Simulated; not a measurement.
Coulomb parameter of the 5f shell of the fermium ion Fm+ in the model configuration [Rn] 5f10 7s1 7p2, as a second difference U = [E(n + 0.25) + E(n - 0.25) - 2 E(n)] / (0.25)^2 with all orbitals relaxed. "Bare": the charge of the atom changes with n. "Screened": the 7p shell takes up the change at fixed total charge, which measures U(5f,5f) + U(7p,7p) - 2 U(5f,7p). Calculated with a radial shooting solver on a logarithmic mesh with Libxc functionals: scalar-relativistic Kohn-Sham, SCAN, spin-unpolarised, spherical densities, finite nucleus; meta-GGA in the generalised Kohn-Sham scheme; Fermi nuclear charge, rms radius 5.89 fm (estimated from 0.836 A^(1/3) + 0.57 fm).

case,configuration,E - E(n) (eV)
start,[Rn] 5f10 7s1 7p2,0.000
bare +0.25,[Rn] 5f10.25 7s1 7p2,-6.509
bare -0.25,[Rn] 5f9.75 7s1 7p2,7.409
screened +0.25,[Rn] 5f10.25 7s1 7p1.75,-4.717
screened -0.25,[Rn] 5f9.75 7s1 7p2.25,5.151

U(bare) = 14.401 eV, U(screened by 7p) = 6.936 eV, against the Slater integral F0(5f,5f) = 23.987 eV with frozen orbitals.

Timing: 5 timed runs behind this took 0.13 to 0.14 s of wall time each (median 0.13 s), on one thread (processor not recorded).
